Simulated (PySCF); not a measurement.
Here is a job for PySCF.
```python
from pyscf import gto, scf, dft

mol = gto.M(
    atom='''
O    -0.996704   -0.486791   -0.020502
C     0.162609    0.529378   -0.007031
O     1.224370    0.115755    0.112384
H    -0.703626   -1.428893   -0.052034
H    -0.301851    1.512574   -0.077054
H    -1.791505   -0.291660   -0.563782
''',
    basis='sto-3g',
    charge=1,
    spin=0,
    verbose=4,
)

mf = dft.RKS(mol)
mf.xc = 'wb97x'
mf.kernel()
```

Question: Estimate the number of basis functions that WB97X/STO-3G (PySCF) returns for this input.

Answer: 18

Question: Predict the total energy from WB97X/STO-3G.

Answer: -374.947377 Ry

Question: What HOMO energy does WB97X/STO-3G give?

Answer: -17.28 eV

Question: Predict the Mulliken (on the basis functions themselves) charges in atom order from WB97X/STO-3G.

Answer: O1 -0.20, C2 0.30, O3 -0.04, H4 0.37, H5 0.20, H6 0.37
